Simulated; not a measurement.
`[Li][c]1ccccc1` + H₂O → `[Li][OH]` + benzene  (formal hydrolysis of a Li–C bond)

Computed with an electronic-structure code on PBE0-D4/def2-TZVP structures; ΔE is electronic, products minus reactants. CBS: MP2 limit from def2 TZ/QZ plus the TZ coupled-cluster correction, frozen cores. This one scheme is used for every species. Functionals use def2-TZVPP. B3LYP here is the variant with VWN-RPA as its local correlation; programs differ in this. For Li outer-core shells are correlated without core-valence functions, which leaves a few kJ/mol of doubt a bond.

| level | ΔE (kJ/mol) | difference from CCSD(T)/CBS |
| --- | --- | --- |
| B3LYP-D4 | -168.4 | -10.8 |
| PBE | -162.7 | -5.1 |
| r2SCAN | -164.0 | -6.4 |
| PBE0 | -159.6 | -2.0 |
| B3LYP | -172.2 | -14.6 |
| BHLYP | -170.9 | -13.3 |
| MP2/def2-SVP | -161.1 | -3.5 |
| CCSD/def2-SVP | -159.9 | -2.3 |
| HF/def2-QZVPP | -162.9 | -5.3 |
| MP2/def2-QZVPP | -159.5 | -1.9 |
| CCSD(T)/CBS | -157.6 | 0 |

Largest T1 diagnostic among the species: 0.013.

From PBE to PBE0 (25 % exact exchange), in def2-TZVPP and without D4, ΔE moves by +3.1 kJ/mol. The D4 term adds +3.8 kJ/mol with B3LYP and +2.1 kJ/mol with PBE0; it sums over pairs of atoms, weighted by their polarisabilities, and B3LYP, whose exchange is more repulsive, gets the larger term.

CCSD(T)/CBS has its own doubt, a few kJ/mol and more with outer-core shells, so smaller differences from it don't rank the levels.

Wall times of runs on species here (3 to 12 atoms): PBE0-D4/def2-TZVPP single point (4 runs), 0.2 to 2.9 s each; B3LYP-D4/def2-TZVPP single point (4 runs), 0.25 to 6.5 s each; PBE0-D4/def2-TZVP relaxation (4 runs), 0.8 to 89 s each; CCSD(T)/def2-TZVPP single point (4 runs), 0.3 s to 3.4 min each. They ran on 2 to 4 threads of AMD EPYC 7R13 or Arm Neoverse V1 (where recorded). Some hosts were shared with other jobs. The program was a development build.
